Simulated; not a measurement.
Q: Species: the protactinium ion Pa4+. Configuration: [Rn] 5f1 (the NIST ground configuration). All-electron calculation, scalar-relativistic Kohn-Sham, PBEsol, spin-polarised, spherical densities, finite nucleus; open shells are filled with parallel spins first (spin-orbit coupling, left out, can overturn this in heavy ions); Fermi nuclear charge, rms radius 5.6995 fm. Program: a radial shooting solver on a logarithmic mesh with Libxc functionals. Some entries of the table are withheld. Estimate them.

| orbital | occ. | eigenvalue (hartree) | <1/r> (bohr^-1) |
|---|---|---|---|
| 1s down | 1 | -4148.633 | 120.2 |
| 1s up | 1 | -4148.633 | 120.2 |
| 2s up | 1 | -773.7035 | 28.32 |
| 2s down | 1 | -773.7034 | 28.32 |
| 2p up | 3 | -645.9505 | 23.81 |
| 2p down | 3 | -645.9504 | 23.81 |
| 3s up | 1 | -195.6576 | 10.45 |
| 3s down | 1 | -195.6543 | 10.45 |
| 3p up | 3 | -160.0712 | 9.180 |
| 3p down | 3 | -160.0678 | 9.180 |
| 3d up | 5 | -128.5444 | 8.529 |
| 3d down | 5 | -128.5418 | 8.529 |
| 4s up | 1 | -50.51478 | 4.558 |
| 4s down | 1 | -50.51249 | 4.558 |
| 4p up | 3 | -38.87596 | 4.022 |
| 4p down | 3 | -38.87398 | 4.022 |
| 4d up | 5 | -26.94740 | 3.633 |
| 4d down | 5 | -26.94527 | 3.633 |
| 4f up | 7 | -14.23670 | 3.287 |
| 4f down | 7 | -14.23342 | 3.287 |
| 5s up | 1 | -12.21865 | 2.046 |
| 5s down | 1 | -12.20721 | 2.047 |
| 5p up | 3 | -8.63876 | 1.768 |
| 5p down | 3 | -8.62331 | 1.770 |
| 5d up | 5 | -4.81542 | 1.463 |
| 5d down | 5 | -4.79536 | 1.464 |
| 6s up | 1 | -3.00178 | 0.8915 |
| 6s down | 1 | -2.97941 | 0.8899 |
| 6p up | 3 | -2.09319 | 0.7326 |
| 6p down | 3 | -2.07521 | 0.7302 |
| 5f up | 1 | -1.40821 | (1) |
| 5f down | 0 | -1.38620 | (2) |
| 6d up | 0 | -1.18562 | 0.5352 |
| 6d down | 0 | -1.17469 | 0.5322 |
| 7s up | 0 | -1.09369 | 0.4166 |
| 7s down | 0 | -1.08666 | 0.4152 |

A: 
(1) 5f up <1/r> (bohr^-1): 0.9432
(2) 5f down <1/r> (bohr^-1): 0.9411

Run time: the calculation behind this took 0.43 s of wall time on one thread (processor not recorded).
